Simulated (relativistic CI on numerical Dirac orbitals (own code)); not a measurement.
Calculated at this level of theory: Dirac-Coulomb-Breit CI, orbitals from a KLI potential per configuration, QED by a radiative potential, unscaled Slater integrals (own radial code, finite nucleus).

The strongest absorption lines from the ground level of an ion, among the configurations computed and to levels below about 1750 eV (vacuum wavelength in nm, gf): 1.4103 (0.18), 2.1933 (1.6), 2.4523 (3.2), 4.9664 (3.3), 7.0218 (0.071).

(1) Which ion is it?
A. Mc47+
B. Rg43+
C. Bh39+
D. Mc49+

Answers

(1) A. Mc47+ has 68 electrons and the ground level 5s2 5p6 1S_0; the strongest line goes to 5s2 5p5 5d 1P°_1. The pattern of lines fixes the number of electrons, and along that sequence the line energies rise steadily with the charge (about as its square where n changes within one kind of shell, about linearly where n is kept but much faster in heavy ions where fine structure, which grows about as Z⁴, sets the gap, and irregularly where shells cross), which fixes Z. Configurations outside the model, such as inner-shell arrays, can give stronger lines. At this charge energies of transitions that change n are usually good to better than 1 %, and those within a shell (Δn = 0) to a few per cent.

LS names give the leading component of a level, which can be under half, so a name can repeat, a term be missing and a line seem to break the LS rules.

Timing: the run behind this took 2.2 s of wall time on one thread of Arm Neoverse N1. The host was shared with other jobs.
